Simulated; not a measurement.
Reactions of C2H8FNOSi (`CC[Si](N)(O)F`).

Gas-phase electronic energies from the program, PBE0-D4/def2-TZVP geometries. CCSD(T)/CBS is the MP2 limit (def2-TZVPP, def2-QZVPP) plus CCSD(T) − MP2 in def2-TZVPP, frozen cores. This one scheme is used for every species. Functionals use def2-TZVPP. One conformer a species, not always the lowest.

```json
{"reaction": "`CC[Si](N)(O)F` → `N[SiH](O)F` + ethylene", "CCSD(T)/CBS(def2) (eV)": "1.51"}
{"reaction": "`CC[Si](N)(O)F` + H₂ → `CC[SiH](O)F` + NH₃", "CCSD(T)/CBS(def2) (eV)": "0.58"}
{"reaction": "`CC[Si](N)(O)F` + H–F → `N[Si](O)(F)F` + ethane", "CCSD(T)/CBS(def2) (eV)": "-1.63"}
{"reaction": "`CC[Si](N)(O)F` + NH₃ → `CC[Si](N)(N)F` + H₂O", "CCSD(T)/CBS(def2) (eV)": "0.46"}
{"reaction": "`CC[Si](N)(O)F` + `CC(C)CCO` → `N[Si](O)(O)F` + `CCCCC(C)C`", "CCSD(T)/CBS(def2) (eV)": "?"}
{"reaction": "`CC[Si](N)(O)F` → `CC[Si]F` + `NO`", "CCSD(T)/CBS(def2) (eV)": "6.48"}
{"reaction": "`CC[Si](N)(O)F` + H₂ → `N[SiH](O)F` + ethane", "CCSD(T)/CBS(def2) (eV)": "-0.20"}
{"reaction": "`CC[Si](N)(O)F` + HCl → `CC[Si](N)(O)Cl` + H–F", "CCSD(T)/CBS(def2) (eV)": "0.46"}
{"reaction": "`CC[Si](N)(O)F` + `BS` → `BS[Si](N)(O)F` + ethane", "CCSD(T)/CBS(def2) (eV)": "?"}
{"reaction": "`CC[Si](N)(O)F` → `CO[Si](C)(N)F`", "CCSD(T)/CBS(def2) (eV)": "?"}
```

**Question.** Fill in the missing values. (Estimate.)

**Answer.** Computed: `CC[Si](N)(O)F` + `CC(C)CCO` → `N[Si](O)(O)F` + `CCCCC(C)C`: -1.73 eV; `CC[Si](N)(O)F` + `BS` → `BS[Si](N)(O)F` + ethane: -0.56 eV; `CC[Si](N)(O)F` → `CO[Si](C)(N)F`: +0.47 eV.

Largest T1 diagnostic: 0.015, for `BS`.

Wall times of runs on species here (2 to 23 atoms): PBE0-D4/def2-TZVPP single point (21 runs), 0.05 to 18 s each on 2 to 4 threads, plus one NVIDIA H100 GPU for 5 of the runs; PBE0-D4/def2-TZVP vibrational analysis (16 runs), 0.15 s to 3.4 min each on 2 to 4 threads, plus one NVIDIA H100 GPU for one of the runs. They ran on various AMD EPYC, Arm Neoverse and Intel Xeon processors (where recorded). Some hosts and some GPUs were shared, so the times are rough. The program was a development build.
